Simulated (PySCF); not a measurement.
Geometry:
| atom | x (Å) | y (Å) | z (Å) |
| --- | --- | --- | --- |
| C1 | -3.793 | -0.270 | 0.029 |
| N2 | -2.543 | -0.151 | -0.653 |
| C3 | -1.465 | -0.114 | -0.008 |
| Si4 | 0.196 | 0.036 | -0.881 |
| O5 | 0.910 | 1.401 | -0.349 |
| Si6 | 2.367 | 1.650 | 0.328 |
| O7 | 3.087 | 0.213 | 0.573 |
| Si8 | 2.583 | -1.300 | 0.259 |
| O9 | 1.104 | -1.234 | -0.412 |
| H10 | -4.296 | -1.165 | -0.341 |
| H11 | -3.699 | -0.325 | 1.124 |
| H12 | -4.410 | 0.588 | -0.242 |
| H13 | -1.474 | -0.175 | 1.098 |
| H14 | 0.207 | 0.073 | -2.332 |
| H15 | 2.119 | 2.235 | 1.635 |
| H16 | 3.184 | 2.365 | -0.638 |
| H17 | 2.424 | -1.976 | 1.536 |
| H18 | 3.490 | -1.845 | -0.737 |

Computational details: NMR shieldings at PBE0/pcSseg-1/GIAO, geometry: GFN2-xTB, in PySCF 2.14 (rapidly exchanging positions averaged, non-relativistic Hamiltonian, one conformer, no solvent).

Q: Predict the 2D correlation tables (HSQC, COSY, HMBC).

A: 

HSQC (one-bond C–H):
```
                δH          δC
        8.61 (H13)  178.3 (C3)
3.86 (H10/H11/H12)   58.0 (C1)
```

COSY cross peaks (H two or three bonds apart, from the bond graph; peaks can be absent where the dihedral angle is near 90°):
```
            δH              δH
    8.61 (H13)      4.98 (H14)
5.26 (H16/H18)  5.25 (H15/H17)
```

HMBC (two and three bonds, from the bond graph):
```
                δH          δC
        8.61 (H13)   58.0 (C1)
        4.98 (H14)  178.3 (C3)
3.86 (H10/H11/H12)  178.3 (C3)
```

Scale: 1H (31.72 ppm), 13C (186.93 ppm) against TMS (reference shieldings calculated alike).

Short H···H contacts in this conformer between protons four or more bonds apart (candidates for NOE cross peaks, intensity ∝ r⁻⁶): H11···H13 2.23 Å.

Shifts are as computed. Against solution values, carbons near 30 ppm lie about +3 ppm off and those near 130 ppm about +5 ppm. Of 1309 compounds with measured shifts, 239 miss one by over three times the rms of a fit or turn the order of signals round; such compounds aren't used in these exercises.

Run time: the PBE0/pcSseg-1 NMR shielding run behind this (18 atoms in its input) took 43 s of wall time on one thread of Arm Neoverse V2, with a peak memory of 0.94 GiB. The host was shared with other jobs, which can slow a run.
